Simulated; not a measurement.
The technetium ion Tc3+, configuration [Ar] 3d10 4s1.75 4p6 4d4 5d0.25 (fractional occupations, a model configuration).

Calculated with a radial shooting solver on a logarithmic mesh with Libxc functionals: scalar-relativistic Kohn-Sham, PBE, spin-polarised, spherical densities, point nucleus; open shells are filled with parallel spins first (spin-orbit coupling, left out, can overturn this in heavy ions).

Energy parts (hartree):
| part | energy |
|---|---|
| total | -4282.99584 |
| kinetic | 4422.66734 |
| electron-nucleus | -10273.63079 |
| Hartree | 1695.34085 |
| exchange-correlation | -127.37324 |

Orbitals (lengths in bohr, moments of r in powers of bohr; r(max) is where P^2 peaks):
| orbital | occ. | eigenvalue (hartree) | <1/r> | r(max) |
|---|---|---|---|---|
| 1s up | 1 | -768.1663 | 44.71 | 0.02228 |
| 1s down | 1 | -768.1646 | 44.71 | 0.02228 |
| 2s up | 1 | -110.6745 | 10.08 | 0.1262 |
| 2s down | 1 | -110.6503 | 10.09 | 0.1262 |
| 2p up | 3 | -99.18029 | 9.793 | 0.1008 |
| 2p down | 3 | -99.16180 | 9.794 | 0.1008 |
| 3s up | 1 | -20.30546 | 3.481 | 0.3722 |
| 3s down | 1 | -20.29141 | 3.480 | 0.3723 |
| 3p up | 3 | -16.53367 | 3.313 | 0.3656 |
| 3p down | 3 | -16.51788 | 3.312 | 0.3657 |
| 3d up | 5 | -10.43361 | 3.083 | 0.3113 |
| 3d down | 5 | -10.41010 | 3.083 | 0.3115 |
| 4s up | 1 | -3.95043 | 1.299 | 0.9484 |
| 4s down | 0.75 | -3.82377 | 1.308 | 0.9437 |
| 4p up | 3 | -2.90899 | 1.165 | 1.019 |
| 4p down | 3 | -2.77487 | 1.172 | 1.014 |
| 4d up | 4 | -1.41617 | 0.8849 | 1.225 |
| 4d down | 0 | -1.28088 | 0.8791 | 1.220 |
| 5d up | 0.25 | -0.52286 | 0.3197 | 3.758 |

The highest occupied level is 5d up at -14.228 eV. The configuration is held as typed, so some empty levels lie below it. Spin moment in Bohr magnetons: 4.5. The density falls to 0.001 e/bohr^3 at r = 3.44 bohr.

Run time: the run behind this took 0.16 s on one thread (processor not recorded).
